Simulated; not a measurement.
Consider the redistribution: `O=C=N[Si](F)(Cl)Cl` + `[NH2][Ge]([F])([F])[F]` → `N[Si](F)(Cl)Cl` + `O=C=[N][Ge]([F])([F])[F]`.

Computed with an electronic-structure code on PBE0-D4/def2-TZVP structures; ΔE is electronic, products minus reactants. CCSD(T)/CBS is the MP2 limit (def2-TZVPP, def2-QZVPP) plus CCSD(T) − MP2 in def2-TZVPP, frozen cores. DFT in def2-TZVPP. For Ge outer-core shells are correlated without core-valence functions, which leaves a few kJ/mol of doubt a bond. Scalar relativity is left out up to krypton. Each species was taken in one conformer, which may not be the lowest.

```tsv
level	ΔE (eV)
ωB97M-V	0.10
r2SCAN	0.12
SCS-MP2/def2-QZVPP	0.12
HF/CBS(def2)	0.07
```

Q: What does CCSD(T)/CBS give? (An estimate is asked.)

A: the program gave: +0.13 eV. The listed levels differ from it by -0.03, -0.01, -0.01, -0.06 eV.

Largest T1 diagnostic among the species: 0.014.

Leaving LDA and LC-ωPBE aside and taking each functional with its dispersion term where it has one, the values, not all of them listed here, spread over 0.05 eV, from ωB97X-V to BLYP-D4. From BLYP to BHLYP (50 % exact exchange), in def2-TZVPP and without D4, ΔE moves by −0.04 eV.

CCSD(T)/CBS has its own doubt, a few kJ/mol and more with outer-core shells, so smaller differences from it don't rank the levels.

Wall-clock times of runs on species here (7 atoms): BLYP-D4/def2-TZVPP single point (4 runs), 1 to 2.6 s each; CCSD(T)/def2-TZVPP single point (4 runs), 19 s to 2.9 min each. They ran on 4 threads of Arm Neoverse V1 or Intel Xeon Platinum 8488C (where recorded). Some hosts were shared, so the times are rough. The program was a development build.
